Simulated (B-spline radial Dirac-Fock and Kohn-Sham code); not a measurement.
Model: relaxed Dirac-Fock hole states (ΔSCF) with Breit and QED corrections and a finite nucleus. Program: a radial finite-basis atomic code. Free atoms and ions in their tabulated ground configurations, energies from the vacuum level.

**Question.** Order these levels by binding energy, lowest first.
A. Re³⁺ 4d5/2
B. Rf 5d5/2
C. Fe⁵⁺ 3s
D. Zr⁴⁺ 3d3/2
E. Mo⁶⁺ 4s
F. La²⁺ 4p3/2

**Answer.** E (159.1 eV), B (178.5 eV), C (196.0 eV), F (230.6 eV), D (237.3 eV), A (305.3 eV).

Values without a named source are computed, but for edge energies of neutral atoms, which are taken from tables.
